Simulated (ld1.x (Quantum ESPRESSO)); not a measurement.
## berkelium: PAW pseudisation with PBE, fully relativistic reference atom.

ld1.x (Quantum ESPRESSO) 7.5 was run on this input:

```
&input
   title='Bk', zed=97., rel=2, dft='PBE', iswitch=3,
   config='[Rn] 5f8.5 6d0.5 7s2 7p0', rel_dist='average',
   nld=7, rlderiv=3.55, eminld=-6.0, emaxld=5.0, deld=0.02
 /
 &inputp
   pseudotype=3, lpaw=.true., tm=.true., lloc=-1, rcloc=2.85,
   nlcc=.true.,
   which_augfun='PSQ', rmatch_augfun_nc=.true.,
   file_pseudopw='Bk.UPF', file_wfcaegen='ae.wfc', file_wfcncgen='nc.wfc', file_beta='beta', file_chi='chi', file_wfcusgen='us.wfc'
 /
8
6S  1  0   2.00   0.00  1.70  1.85  0.0
7S  2  0   2.00   0.00  1.70  1.85  0.0
6P  2  1   6.00   0.00  2.20  2.80  0.0
7P  3  1   0.00   0.00  2.20  2.80  0.0
6D  3  2   0.50   0.00  2.70  3.25  0.0
6D  3  2   0.00   0.75  2.70  3.25  0.0
5F  4  3   8.50   0.00  0.75  0.90  0.0
5F  4  3   0.00   0.05  0.75  0.90  0.0
 &test
   configts(1)='5f8.5 6s2 6p6 6d0.5 7s2 7p0'
 /
```

Command:

```bash
ld1.x < Bk.in > Bk.out
```

Resulting log (shortened: banner, matrices, multipoles, cross overlaps and the repeated all-electron block are left out):

```
Program LD1 v.7.5
 classical turning point too close to mesh           7           0          -1
 classical turning point too close to mesh           7           1           1
 classical turning point too close to mesh           7           1          -2
 classical turning point too close to mesh           5           3           3
 classical turning point too close to mesh           5           3          -4
 classical turning point too close to mesh           6           2           2
 classical turning point too close to mesh           6           2          -3
 classical turning point too close to mesh           7           1           1
 classical turning point too close to mesh           7           1          -2
 state nlj           6           2   1.5000000000000000       not converged
 state nlj           6           2   2.5000000000000000       not converged
 state nlj           6           2   1.5000000000000000       not converged
 state nlj           6           2   2.5000000000000000       not converged
 state nlj           7           1   1.5000000000000000       not converged
 classical turning point too close to mesh           7           1          -2
     --------------------------- All-electron run ----------------------------

     Bk
     dirac relativistic calculation

     atomic number is 97.00
     dft =PBE   lsd =0 sic =0 latt =0  beta=0.20 tr2=1.0E-14
     Exchange-correlation= PBE
                           (   1   4   3   4   0   0   0)
     mesh =1295 r(mesh) =  99.51307 a.u. xmin = -7.00 dx = 0.01250
     1 Ry =  13.60569312 eV, c = 137.03599908

     n l j   nl                  e(Ry)          e(Ha)          e(eV)
     Spin orbit split results
     1 0 0.5 1S 1( 2.00)     -9702.7238     -4851.3619   -132012.2820
     2 0 0.5 2S 1( 2.00)     -1849.3792      -924.6896    -25162.0852
     2 1 0.5 2P 1( 2.00)     -1785.3913      -892.6957    -24291.4868
     2 1 1.5 2P 1( 4.00)     -1417.7120      -708.8560    -19288.9541
     3 0 0.5 3S 1( 2.00)      -474.7009      -237.3504     -6458.6345
     3 1 0.5 3P 1( 2.00)      -445.7807      -222.8904     -6065.1556
     3 1 1.5 3P 1( 4.00)      -359.8706      -179.9353     -4896.2889
     4 0 0.5 4S 1( 2.00)      -124.7063       -62.3532     -1696.7163
     4 1 0.5 4P 1( 2.00)      -111.5060       -55.7530     -1517.1159
     4 1 1.5 4P 1( 4.00)       -88.5130       -44.2565     -1204.2804
     3 2 1.5 3D 1( 4.00)      -315.3949      -157.6974     -4291.1656
     3 2 2.5 3D 1( 6.00)      -298.5412      -149.2706     -4061.8602
     5 0 0.5 5S 1( 2.00)       -28.3916       -14.1958      -386.2876
     5 1 0.5 5P 1( 2.00)       -23.0741       -11.5370      -313.9389
     5 1 1.5 5P 1( 4.00)       -17.2909        -8.6454      -235.2546
     4 2 1.5 4D 1( 4.00)       -67.9157       -33.9579      -924.0408
     4 2 2.5 4D 1( 6.00)       -63.7754       -31.8877      -867.7086
     6 0 0.5 6S 1( 2.00)        -4.1146        -2.0573       -55.9826
     5 2 1.5 5D 1( 4.00)        -9.5734        -4.7867      -130.2523
     5 2 2.5 5D 1( 6.00)        -8.7127        -4.3563      -118.5421
     4 3 2.5 4F 1( 6.00)       -36.6481       -18.3241      -498.6234
     4 3 3.5 4F 1( 8.00)       -35.5217       -17.7608      -483.2971
     6 1 0.5 6P 1( 2.00)        -2.5517        -1.2759       -34.7178
     6 1 1.5 6P 1( 4.00)        -1.6412        -0.8206       -22.3299
     5 3 2.5 5F 1( 3.64)        -0.4619        -0.2309        -6.2839
     5 3 3.5 5F 1( 4.86)        -0.3515        -0.1757        -4.7821
     6 2 1.5 6D 1( 0.20)        -0.1295        -0.0647        -1.7614
     6 2 2.5 6D 1( 0.30)        -0.0930        -0.0465        -1.2652
     7 0 0.5 7S 1( 2.00)        -0.3182        -0.1591        -4.3298
     7 1 0.5 7P 1( 0.00)        -0.1111        -0.0556        -1.5121
     7 1 1.5 7P 1( 0.00)        -0.0665        -0.0332        -0.9044
     Averaged results
     1 0     1S 1( 2.00)     -9702.7238     -4851.3619   -132012.2820
     2 0     2S 1( 2.00)     -1849.3792      -924.6896    -25162.0852
     2 1     2P 1( 6.00)     -1540.2718      -770.1359    -20956.4650
     3 0     3S 1( 2.00)      -474.7009      -237.3504     -6458.6345
     3 1     3P 1( 6.00)      -388.5073      -194.2537     -5285.9111
     4 0     4S 1( 2.00)      -124.7063       -62.3532     -1696.7163
     4 1     4P 1( 6.00)       -96.1773       -48.0887     -1308.5589
     3 2     3D 1(10.00)      -305.2827      -152.6413     -4153.5823
     5 0     5S 1( 2.00)       -28.3916       -14.1958      -386.2876
     5 1     5P 1( 6.00)       -19.2186        -9.6093      -261.4827
     4 2     4D 1(10.00)       -65.4315       -32.7158      -890.2415
     6 0     6S 1( 2.00)        -4.1146        -2.0573       -55.9826
     5 2     5D 1(10.00)        -9.0570        -4.5285      -123.2262
     4 3     4F 1(14.00)       -36.0045       -18.0022      -489.8655
     6 1     6P 1( 6.00)        -1.9447        -0.9724       -26.4592
     5 3     5F 1( 8.50)        -0.3988        -0.1994        -5.4257
     6 2     6D 1( 0.50)        -0.1076        -0.0538        -1.4637
     7 0     7S 1( 2.00)        -0.3182        -0.1591        -4.3298
     7 1     7P 1( 0.00)        -0.0814        -0.0407        -1.1070

     final scf error:  6.4E-15 reached in  38 iterations

     Etot =  -64458.145652 Ry,  -32229.072826 Ha, -876997.749022 eV

     Ekin =   81751.283359 Ry,   40875.641680 Ha, 1112282.873796 eV
     Encl = -168985.760299 Ry,  -84492.880149 Ha,-2299168.396782 eV
     Eh   =   23834.531195 Ry,   11917.265598 Ha,  324285.317174 eV
     Exc  =   -1058.199908 Ry,    -529.099954 Ha,  -14397.543211 eV

     normalization and overlap integrals

     s(1S/1S) =  1.000000  <r> =   0.0126  <r2> =    0.0002  r(max) =   0.0074
     s(2S/2S) =  1.000000  <r> =   0.0519  <r2> =    0.0033  r(max) =   0.0445
     s(2P/2P) =  1.000000  <r> =   0.0418  <r2> =    0.0022  r(max) =   0.0322
     s(2P/2P) =  1.000000  <r> =   0.0527  <r2> =    0.0034  r(max) =   0.0408
     s(3S/3S) =  1.000000  <r> =   0.1356  <r2> =    0.0212  r(max) =   0.1256
     s(3P/3P) =  1.000000  <r> =   0.1270  <r2> =    0.0190  r(max) =   0.1165
     s(3P/3P) =  1.000000  <r> =   0.1467  <r2> =    0.0250  r(max) =   0.1354
     s(4S/4S) =  1.000000  <r> =   0.2933  <r2> =    0.0973  r(max) =   0.2795
     s(4P/4P) =  1.000000  <r> =   0.2909  <r2> =    0.0965  r(max) =   0.2760
     s(4P/4P) =  1.000000  <r> =   0.3288  <r2> =    0.1228  r(max) =   0.3128
     s(3D/3D) =  1.000000  <r> =   0.1261  <r2> =    0.0187  r(max) =   0.1041
     s(3D/3D) =  1.000000  <r> =   0.1317  <r2> =    0.0202  r(max) =   0.1095
     s(5S/5S) =  1.000000  <r> =   0.6013  <r2> =    0.4044  r(max) =   0.5771
     s(5P/5P) =  1.000000  <r> =   0.6218  <r2> =    0.4344  r(max) =   0.5917
     s(5P/5P) =  1.000000  <r> =   0.7020  <r2> =    0.5532  r(max) =   0.6622
     s(4D/4D) =  1.000000  <r> =   0.3234  <r2> =    0.1205  r(max) =   0.2975
     s(4D/4D) =  1.000000  <r> =   0.3344  <r2> =    0.1286  r(max) =   0.3089
     s(6S/6S) =  1.000000  <r> =   1.3252  <r2> =    1.9639  r(max) =   1.2066
     s(5D/5D) =  1.000000  <r> =   0.7735  <r2> =    0.6795  r(max) =   0.7049
     s(5D/5D) =  1.000000  <r> =   0.8012  <r2> =    0.7292  r(max) =   0.7318
     s(4F/4F) =  1.000000  <r> =   0.3190  <r2> =    0.1186  r(max) =   0.2593
     s(4F/4F) =  1.000000  <r> =   0.3243  <r2> =    0.1224  r(max) =   0.2659
     s(6P/6P) =  1.000000  <r> =   1.4807  <r2> =    2.4704  r(max) =   1.3169
     s(6P/6P) =  1.000000  <r> =   1.7495  <r2> =    3.4616  r(max) =   1.5300
     s(5F/5F) =  1.000000  <r> =   1.1959  <r2> =    1.7820  r(max) =   0.8828
     s(5F/5F) =  1.000000  <r> =   1.2427  <r2> =    1.9470  r(max) =   0.9051
     s(6D/6D) =  1.000000  <r> =   3.2560  <r2> =   13.1845  r(max) =   2.2262
     s(6D/6D) =  1.000000  <r> =   3.6292  <r2> =   16.5623  r(max) =   2.3996
     s(7S/7S) =  1.000000  <r> =   3.8690  <r2> =   17.0180  r(max) =   3.2798
     s(7P/7P) =  1.000000  <r> =   5.3111  <r2> =   32.6951  r(max) =   4.2643
     s(7P/7P) =  1.000000  <r> =   6.4818  <r2> =   48.7694  r(max) =   5.1438

     ------------------------ End of All-electron run ------------------------

     --------------------- Generating PAW atomic setup --------------------

      Generating local potential from pseudized AE potential:
      Matching radius rcloc =   2.8500

      Local pseudo, rcloc= 2.858 Estimated cut-off energy=     3.04 Ry

      Computing core charge for nlcc:

       r > 0.91 : true rho core
       r < 0.91 : rho core = a sin(br)/r    a=  42.15  b=   2.88

      Integrated core pseudo-charge :  18.06

     Fully relativistic calculation: |psi|^2

     Wfc 6S LC norm =  0.99963688 SC norm =  0.00036312 missing  0.00000000
     Speed at rcutus      0.623 a.u.,  v/c =  0.004546,  (v/c)^2 = -0.00002067

     Wfc 7S LC norm =  0.99996220 SC norm =  0.00003622 missing  0.00000158
     Speed at rcutus      0.321 a.u.,  v/c =  0.002343,  (v/c)^2 =  0.00000549

     Wfc 6P LC norm =  0.99971148 SC norm =  0.00028851 missing  0.00000001
     Speed at rcutus      0.268 a.u.,  v/c =  0.001958,  (v/c)^2 = -0.00000383

     Wfc 6P LC norm =  0.99979475 SC norm =  0.00020513 missing  0.00000012
     Speed at rcutus      0.279 a.u.,  v/c =  0.002039,  (v/c)^2 = -0.00000416

     Wfc 7P LC norm =  0.99998166 SC norm =  0.00001817 missing  0.00000017
     Speed at rcutus      0.319 a.u.,  v/c =  0.002331,  (v/c)^2 =  0.00000543

     Wfc 7P LC norm =  0.99998776 SC norm =  0.00001042 missing  0.00000182
     Speed at rcutus      0.174 a.u.,  v/c =  0.001272,  (v/c)^2 =  0.00000162

     Wfc 6D LC norm =  0.99993959 SC norm =  0.00006037 missing  0.00000004
     Speed at rcutus      0.388 a.u.,  v/c =  0.002833,  (v/c)^2 =  0.00000803

     Wfc 6D LC norm =  0.99995141 SC norm =  0.00004559 missing  0.00000301
     Speed at rcutus      0.399 a.u.,  v/c =  0.002911,  (v/c)^2 =  0.00000848

     Wfc 5F LC norm =  0.99956061 SC norm =  0.00043939 missing  0.00000000
     Speed at rcutus      4.258 a.u.,  v/c =  0.031076,  (v/c)^2 =  0.00096570

     Wfc 5F LC norm =  0.99958483 SC norm =  0.00041503 missing  0.00000013
     Speed at rcutus      4.188 a.u.,  v/c =  0.030558,  (v/c)^2 =  0.00093382
      Wfc-us  6S rcutus= 1.869  Estimated cut-off energy=    15.40 Ry
      Wfc-us  7S rcutus= 1.869  Estimated cut-off energy=    29.28 Ry
      Wfc-us  6P rcutus= 2.788  Estimated cut-off energy=    11.44 Ry
      Wfc-us  6P rcutus= 2.788  Estimated cut-off energy=    11.04 Ry
      Wfc-us  7P rcutus= 2.788  Estimated cut-off energy=    21.32 Ry
      Wfc-us  7P rcutus= 2.788  Estimated cut-off energy=    20.36 Ry
      Wfc-us  6D rcutus= 3.239  Estimated cut-off energy=    10.88 Ry
      Wfc-us  6D rcutus= 3.239  Estimated cut-off energy=    10.79 Ry
      Wfc-us  6D rcutus= 3.239  Estimated cut-off energy=    18.14 Ry
      Wfc-us  6D rcutus= 3.239  Estimated cut-off energy=    16.93 Ry
      Wfc-us  5F rcutus= 0.905  Estimated cut-off energy=   186.13 Ry
      Wfc-us  5F rcutus= 0.905  Estimated cut-off energy=   185.73 Ry
      Wfc-us  5F rcutus= 0.905  Estimated cut-off energy=   187.09 Ry
      Wfc-us  5F rcutus= 0.905  Estimated cut-off energy=   186.45 Ry

     Required augmentation: PSQ   radius:    3.250000

     Q pseudized with Bessel functions
     Expected ecutrho=     985.9665 due to l1=  3   l2=  3

     Estimated PAW energy =-1244.787710 Ryd

     ------------------- End of pseudopotential generation -------------------

 classical turning point too close to mesh           7           0          -1
 classical turning point too close to mesh           7           1           1
 classical turning point too close to mesh           7           1          -2
 classical turning point too close to mesh           5           3           3
 classical turning point too close to mesh           5           3          -4
 classical turning point too close to mesh           6           2           2
 classical turning point too close to mesh           6           2          -3
 classical turning point too close to mesh           7           1           1
 classical turning point too close to mesh           7           1          -2
 state nlj           6           2   1.5000000000000000       not converged
 state nlj           6           2   2.5000000000000000       not converged
 state nlj           6           2   1.5000000000000000       not converged
 state nlj           6           2   2.5000000000000000       not converged
 state nlj           7           1   1.5000000000000000       not converged
 classical turning point too close to mesh           7           1          -2
     Computing logarithmic derivative in   3.55750
     Computing logarithmic derivative in   3.55750
     Computing the partial wave expansion
     R is outside the sphere for l=    0 j= 0.50
     R is outside the sphere for l=    0 j= 0.50
     R is outside the sphere for l=    1 j= 0.50
     R is outside the sphere for l=    1 j= 0.50
     R is outside the sphere for l=    1 j= 1.50
     R is outside the sphere for l=    1 j= 1.50
     R is outside the sphere for l=    2 j= 1.50
     R is outside the sphere for l=    2 j= 1.50
     R is outside the sphere for l=    2 j= 2.50
     R is outside the sphere for l=    2 j= 2.50
     R is outside the sphere for l=    3 j= 2.50
     R is outside the sphere for l=    3 j= 2.50
     R is outside the sphere for l=    3 j= 3.50
     R is outside the sphere for l=    3 j= 3.50

     ---------------------- Testing the pseudopotential ----------------------

     Bk
     dirac relativistic calculation

     atomic number is 97.00   valence charge is 19.00
     dft = SLA  PW   PBX  PBC   lsd =0 sic =0 latt =0  beta=0.20 tr2=1.0E-14
     mesh =1295 r(mesh) =  99.51307 xmin = -7.00 dx = 0.01250

     n l  j  nl             e AE (Ry)       e PS (Ry)    De AE-PS (Ry)
     4 3 2.5 5F   1( 3.64)       -0.46186       -0.46186        0.00000
     4 3 3.5 5F   1( 4.86)       -0.35148       -0.35148        0.00000
     1 0 0.5 6S   1( 2.00)       -4.11465       -4.11465        0.00000
     2 1 0.5 6P   1( 2.00)       -2.55171       -2.55171        0.00000
     2 1 1.5 6P   1( 4.00)       -1.64122       -1.64122        0.00000
     3 2 1.5 6D   1( 0.20)       -0.12946       -0.12946       -0.00000
     3 2 2.5 6D   1( 0.30)       -0.09299       -0.09299        0.00000
     2 0 0.5 7S   1( 2.00)       -0.31823       -0.31823        0.00000
     3 1 0.5 7P   1( 0.00)       -0.11113       -0.11113       -0.00000
     3 1 1.5 7P   1( 0.00)       -0.06647       -0.06647       -0.00000

     eps = 4.1E-15  iter =  3

     Etot =  -64458.145652 Ry,  -32229.072826 Ha, -876997.749022 eV
     Etotps = -1244.787711 Ry,    -622.393855 Ha,  -16936.199597 eV

     Ekin =     463.961560 Ry,     231.980780 Ha,    6312.518605 eV
     Encl =    -854.347291 Ry,    -427.173646 Ha,  -11623.987064 eV
     Ehrt =     203.797931 Ry,     101.898966 Ha,    2772.812109 eV
     Ecxc =   -1058.199911 Ry,    -529.099955 Ha,  -14397.543247 eV
     (Ecc =     -44.536852 Ry,     -22.268426 Ha,    -605.954739 eV)

     ---------------------- End of pseudopotential test ----------------------
```

Generation and configuration tests took about 8.9 s on one core of a shared server CPU.
